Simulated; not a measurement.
Au(CO)(SiH3) (CH₃AuOSi). Charge 0, multiplicity 3. Geometry PBE-D4/def2-SVP, that of the neutral singlet; atoms count from 1.

```xyz
7

Au    0.1524    0.2877    0.8259
C     0.9431    0.7615    2.6252
O     1.5723    0.9366    3.5670
Si   -0.5454   -0.3793   -1.3691
H    -0.8724    0.8096   -2.2404
H    -1.7782   -1.2501   -1.3282
H     0.5282   -1.1661   -2.0803
```

In the def2 sets Au takes a core potential; there is no spin–orbit coupling. At PBE0-D4/def2-TZVP a singlet of charge 0 lies 3.81 eV below the triplet at the same geometry.

Problem. Estimate the Mulliken populations from the PBE0/def2-TZVP orbitals of the program.

Solution. 
| atom | charge (e) | spin (α − β) | d electrons |
| --- | --- | --- | --- |
| Au1 | 0.22 | 0.71 | 9.53 |
| C2 | -0.15 | 0.44 | – |
| O3 | -0.10 | 0.16 | – |
| Si4 | -0.03 | 0.59 | – |
| H5 | 0.02 | 0.03 | – |
| H6 | 0.02 | 0.03 | – |
| H7 | 0.02 | 0.04 | – |
Mulliken values and Mayer orders depend strongly on the basis.

Problem. Where does the spin sit?

Solution. Summed by element: Au 0.71, C 0.44, O 0.16, Si 0.59, H 0.10, of 2 unpaired in all. Largest on single atoms: Au1 0.71, Si4 0.59, C2 0.44.

Problem. And the Mayer bond orders between bonded heavy atoms (over 0.3)?

Solution. Au1–C2 1.08 (2.02 Å); Au1–Si4 0.85 (2.40 Å); C2–O3 2.23 (1.15 Å).
